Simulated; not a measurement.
Task: These are the eigenvalues of the occupied orbitals of an atom or ion with whole-number occupations (eV). Method: Dirac Kohn-Sham, PBE, spin-unpolarised, spherical densities, point nucleus; computed with a radial shooting solver on a logarithmic mesh with Libxc functionals.

1s1/2: -95204.02
2s1/2: -18881.89
2p1/2: -18228.89
2p3/2: -15771.08
3s1/2: -6111.404
3p1/2: -5822.737
3p3/2: -5257.016
3d3/2: -4795.879
3d5/2: -4675.777
4s1/2: -2754.515
4p1/2: -2627.785
4p3/2: -2449.353
4d3/2: -2250.375

Which element is it, and in what charge state? The configuration may be excited. Open shells, if any, fill j = l - 1/2 first.

Result: Z = 84, polonium, charge +44: Po44+ in [Kr] 4d4. The list shows which subshells hold electrons but not how many an open one holds; the 1s level, -3498.7 hartree, gives Z - s = 83.7 by -(Z - s)^2/2, which with screening and relativity narrows Z to a few neighbours, and the depths of the outer levels then fix element, charge and occupations together.

The calculation behind this took 0.12 s (wall time) on one thread (processor not recorded).
